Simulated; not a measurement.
The gradient vanishes at this geometry of [InBr3]+.

```xyz
4

In    -0.3306    -0.2386    -0.0318
Br    -2.2604    -1.6337    -0.2161
Br     0.6181     1.9938    -0.7830
Br     1.9727    -0.1216     1.0310
```
Charge +1, spin multiplicity 2.

**Question.** Is this stationary point a minimum or a saddle point for PBE/def2-TZVP with def2 ECPs, unrestricted? Give the evidence from the Hessian.

**Answer.** Minimum. Vibrational wavenumbers (cm⁻¹): 46, 60, 90, 175, 196, 317. At this point <S²> = 0.75. Spin–orbit coupling is left out, which matters for heavy atoms.
